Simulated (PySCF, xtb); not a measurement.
CH₇AlO₃Si, SMILES [SiH2](C)[O][Al]([OH])[OH].

xtb with GFN2-xTB at its own geometry gives an orbital gap of 3.84 eV and a dipole moment of 1.43 D.

The structure is a stationary point at B3LYP-D3(BJ)/def2-SVP. The structure was generated by enumeration; whether it is a known compound was not checked. One conformer was computed; it need not be the lowest.

Question: What does PBE0/def2-TZVP run with PySCF give? (Estimate from the structure and the level; the computed values follow.)

Answer: gap 7.88 eV (levels -8.43 and -0.55 eV), dipole 1.61 D.
